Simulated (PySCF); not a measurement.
## Two-component Hartree-Fock for Th⁷⁸⁺ (thorium, charge +78)

Start: [Ne] 3s2. Calculated with PySCF 2.14 in an even-tempered Gaussian basis (17 s from 31 bohr⁻², ratio 2.4; 14 p from 41 bohr⁻², ratio 2.4; 4 d from 130 bohr⁻², ratio 2.6; 4 f from 200 bohr⁻², ratio 2.6): generalised Hartree-Fock with the X2C-1e Hamiltonian and a Gaussian nucleus; one run each with spin-orbit coupling (SO) switched off, then screened by Boettger's factors.

```csv
spinor shell,electrons,"ε, spin-free (eV)","ε, screened SO (eV)",weight of nominal j (screened SO),"rms radius, screened SO (bohr)"
1s1/2,2,-118014.7,-117964.2,1.000,0.0158
2s1/2,2,-27887.0,-27874.4,1.000,0.0630
2p1/2,2,-24588.7,-27187.3,1.000,0.0528
2p3/2,4,-24588.7,-23657.8,1.000,0.0616
3s1/2,2,-11356.5,-11354.2,1.000,0.152
```

```tsv
quantity	spin-free	screened SO
E (hartree)	-18031.63346	-18087.71081
M_J	0	0
⟨J²⟩	0.000	0.000
⟨L²⟩	0.000	0.086
⟨S²⟩	0.000	0.086
```

Breit and QED terms are absent; they matter most for the inner s and p1/2 levels.

Densities and radii are taken from the X2C orbitals without a picture-change correction, which distorts them close to the nucleus.

Without spin-orbit coupling the j labels of p, d and f shells carry no meaning; the spin-free column gives the mean over the occupied spinors of each nl shell.
